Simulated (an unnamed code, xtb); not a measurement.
Final energies of Cl4HSi2 (drawn as Cl[Si](Cl)[SiH](Cl)Cl), multiplicity 2 in kcal/mol relative to the start "every atom displaced at random, sigma 0.30 A", each level at its own relaxed geometry (xtb for GFN2-xTB, else the unnamed code in def2-TZVP; the unnamed code runs unrestricted). A star marks a level that ends at another structure (bonds, symmetry or shape) than PBE0. A few starts can't show that the lowest structure is among them.

GFN2-xTB has no spin polarisation.

The structure taken as zero, at PBE0/def2-TZVP:

```xyz
7

Cl     1.8657    -2.0228    -0.4550
Si     1.3247    -0.2765     0.4827
Cl     2.4725     1.2621    -0.2499
Si    -0.9364     0.1746    -0.0056
Cl    -2.0449    -1.3803     0.7214
Cl    -1.4351     1.9100     0.9509
H     -1.2465     0.3327    -1.4445
```
Charge 0, spin multiplicity 2.

Some of these ends are very flat (a mode under 20 cm⁻¹), so their symmetry is not resolved and earns no star.

```tsv
start	ends at PBE0 as	GFN2-xTB	PBE	PBE0
positions of Si4 and Cl5 exchanged	complex of Cl3Si2 + ClH (closest contact Cl···H 2.5 Å) (C1)	40.7*	49.3*	53.4
every atom displaced at random, sigma 0.30 A	same bonds (Cs)	0.0	0.0	0.0
```

* positions of Si4 and Cl5 exchanged, GFN2-xTB: complex of Cl3Si2 + ClH (closest contact Cl···H 2.2 Å) (C1); against PBE0: Si–Si 2.23 against 2.32 Å; sorted bond angles differing by up to 23°, perhaps another electronic state.
* positions of Si4 and Cl5 exchanged, PBE: lost Si–H; formed Cl–H (bonds: 1 Cl–H, 4 Cl–Si, 1 Si–Si) (C1).

positions of Si4 and Cl5 exchanged at PBE0: Which piece holds the spin is not read from the run.
positions of Si4 and Cl5 exchanged at PBE0: Distances between the pieces and their soft modes are only loosely converged.
